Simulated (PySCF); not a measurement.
## TiCp*Me3: computed shieldings and shifts

TiCp*Me3, C13H24Ti, point group C1.

Bonds: Ti1-C3, Ti1-C4, Ti1-C6, Ti1-C8, Ti1-C10, Ti1-C27, Ti1-C31, Ti1-C35, C2-C3, C3-C4, C3-C10, C4-C5, C4-C6, C6-C7, C6-C8, C8-C9, C8-C10, C10-C11. C2 carries H12, H13, H14; C5 carries H15, H16, H17; C7 carries H18, H19, H20; C9 carries H21, H22, H23; C11 carries H24, H25, H26; C27 carries H28, H29, H30; C31 carries H32, H33, H34; C35 carries H36, H37, H38.

GIAO calculations in PySCF 2.14.0 with density-fitted response routines on the PBE0-D3(BJ)/def2-SVP structure: isolated species, non-relativistic, equivalent atoms averaged; basis pcSseg-1 (pcSseg-2 on Ti).

Problem. Give the isotropic shieldings (ppm) with B3LYP, PBE, PBE0.

Solution. 
```
                                                      atoms                        environment  B3LYP    PBE   PBE0
                                                        Ti1                   Ti bonded to 8 C  -1446  -1469  -1368
                                            C3/C4/C6/C8/C10           carbon bonded to 3 C, Ti   52.8   56.2   59.7
                                                C27/C31/C35           carbon bonded to Ti, 3 H  121.2  123.5  127.1
                                            C2/C5/C7/C9/C11            carbon bonded to C, 3 H  165.3  165.7  170.6
H12/H13/H14/H15/H16/H17/H18/H19/H20/H21/H22/H23/H24/H25/H26   hydrogen on a carbon bonded to C  29.48  29.30  29.36
                        H28/H29/H30/H32/H33/H34/H36/H37/H38  hydrogen on a carbon bonded to Ti  30.58  30.21  30.49
                                         HOMO–LUMO gap (eV)                                  –   4.98   3.34   5.47
```

Problem. And the chemical shifts, against references computed in the same way?

Solution. 
```tsv
atoms	nucleus, reference	B3LYP	PBE	PBE0
Ti1	⁴⁹Ti, TiCl4	445	481	428
C3/C4/C6/C8/C10	¹³C, TMS	126.5	123.8	124.7
C27/C31/C35	¹³C, TMS	58.1	56.6	57.3
C2/C5/C7/C9/C11	¹³C, TMS	13.9	14.4	13.8
H12/H13/H14/H15/H16/H17/H18/H19/H20/H21/H22/H23/H24/H25/H26	¹H, TMS	1.91	1.90	1.91
H28/H29/H30/H32/H33/H34/H36/H37/H38	¹H, TMS	0.81	0.98	0.77
```

Problem. Which part of the shielding of Ti1 depends on the functional?

Solution. Diamagnetic: B3LYP 1614, PBE 1614, PBE0 1613 ppm; paramagnetic: B3LYP -3060, PBE -3083, PBE0 -2981 ppm. The diamagnetic part, set mainly by inner electrons, hardly moves; the paramagnetic part goes with low-lying magnetically allowed excitations and carries the spread.

The averaged C atoms aren't alike in the static structure (σ from 45 to 61 ppm); the average presumes fast exchange among these sites.

Wall time of the runs with 38 atoms in the input: B3LYP/pcSseg-1 Ti:pcSseg-2 NMR shielding, 2.2 min; PBE/pcSseg-1 Ti:pcSseg-2 NMR shielding, 3.1 min; PBE0/pcSseg-1 Ti:pcSseg-2 NMR shielding, 3.1 min. They ran on 2 threads of Intel Xeon at 2.6 GHz. This isn't a like-for-like benchmark. The hosts were shared with other jobs.
